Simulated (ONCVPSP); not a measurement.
**Hardness and transferability of assorted potentials**

Generated with ld1.x 7.5 (TM, RRKJ, ultrasoft, PAW), atompaw 4.2 or ONCVPSP 4.0.1. The cutoff is in Ry: for ld1.x and atompaw files where the sum of valence levels is converged to 10 mRy in a Bessel basis, for ONCV files where the hardest occupied wave has 1 mHa per electron of residual kinetic energy. The error is the largest all-electron minus pseudo excitation energy over each file’s own four to seven test configurations (ionisations up to +4, promotions, holes and added fractions of an electron), all of which were solved. The labels leave out finer settings (local radius, basis sizes, second energies), which also bear on the numbers. Spin-polarised tests are not counted. The rows are a selection from randomly drawn settings: files with unsolved tests, undetermined cutoffs or missed reference levels are left out.

A true bound ghost makes a file unfit for plane-wave use even where its test errors are small: the radial tests pick states by their node count and pass the ghost by.

```tsv
element	potential	cutoff (Ry)	largest error (meV)	bound ghosts
C	ONCV, PBE, scalar-relativistic, rc 1.35/2.15/2.05 (spd), local smoothed, core correction yes, reference 2s2 2p2, qcut 6/6.5/4.1, projectors 2/3/1	29	+669	none
N	ONCV, PBEsol, non-relativistic, rc 0.75/1.30/1.25 (spd), local smoothed, core correction yes, reference 2s2 2p1, qcut 11.2/11.6/8.2, projectors 2/1/1	79	+54	s
F	ONCV, LDA (Perdew-Wang 92), scalar-relativistic, rc 0.65/1.55 (sp), local smoothed, core correction yes, reference 2s2 2p5, qcut 8.7/10.5, projectors 2/2	322	+1124	none
Zr	ONCV, LDA (Perdew-Zunger), scalar-relativistic, rc 2.00/1.90/2.70 (spd), local smoothed, core correction yes, reference 4s2 4p6 4d2 5s1, qcut 4.9/7.4/6.4, projectors 2/2/2	24	+14	none
Ru	ONCV, PBEsol, fully relativistic, rc 1.75/1.70/1.85 (spd), local smoothed, core correction yes, reference 4s2 4p6 4d7 5s0.5, qcut 8.1/8/6.8, projectors 3/2/2	41	+1.4	none
Sb	ONCV, LDA (Perdew-Wang 92), scalar-relativistic, rc 1.20/1.15/0.78 (spd), local d, core correction yes, reference 4s2 4p6 4d10 5s1.5 5p3.5, qcut 9.9/14.1/8.5, projectors 2/2/0	524	-4.4	none
Bi	ONCV, PBE, scalar-relativistic, rc 1.55/1.30/1.30 (spd), local smoothed, core correction yes, reference 5s2 5p6 5d10 6s2 6p3, qcut 7.3/10.2/6.2, projectors 3/2/1	122	-24	none
```

Task: Fill in the row for F: ONCV, LDA (Perdew-Zunger), scalar-relativistic, rc 0.80/1.60 (sp), local smoothed, core correction yes, reference 2s2 2p5, qcut 7.4/7.1, projectors 1/3.

Result: cutoff 304 Ry, largest error +2514 meV, bound ghosts: none.

Task: Fill in the row for Es: ONCV, PBE, scalar-relativistic, rc 1.80/2.50/2.30/1.25 (spdf), local smoothed, core correction yes, reference 5f11 6s2 6p6 7s1, qcut 6.6/5/4.4/11.3, projectors 2/3/2/2.

Result: cutoff 114 Ry, largest error +67 meV, bound ghosts: s.

Run times: 9 timed runs behind this took 2.1 to 7.1 s of wall time each (median 3.4 s), on one thread (processor not recorded).
